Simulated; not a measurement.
Correlation energies from several functionals, in hartree. Species: Eu52+ [Ne] 3s1; Ra+ [Rn] 7s1; Mo+ [Kr] 4d5; S4+ [Ne] 3s2. Calculated with a radial shooting solver on a logarithmic mesh with Libxc functionals: non-relativistic Kohn-Sham, exchange-only B88, spin-polarised, spherical densities, point nucleus. Every spin shell is full or empty, so the densities are truly spherical. Functionals are evaluated on that one density, not self-consistently.

| functional | Eu52+ | Ra+ | Mo+ | S4+ |
|---|---|---|---|---|
| PW92 | -1.4482 | -9.1459 | -3.7953 | -1.0298 |
| VWN5 | -1.4522 | -9.1820 | -3.8129 | -1.0348 |
| Chachiyo | -1.4396 | -9.0494 | -3.7394 | -1.0128 |
| PBE | -0.46424 | -5.4031 | -2.0704 | -0.44775 |
| LYP | -0.56116 | -4.7312 | -1.9962 | -0.52081 |
| AM05 | -1.3126 | -8.6302 | -3.5245 | -0.92810 |
| OP (B88) | -0.53773 | -4.6413 | -1.9287 | -0.50222 |
| TPSS | -0.46640 | -5.3989 | -2.0692 | -0.45255 |
| SCAN | -0.47279 | -5.4377 | -2.0700 | -0.45502 |

Run times: 4 timed runs behind this took 0.14 to 0.47 s of wall time each, on one thread (processor not recorded).
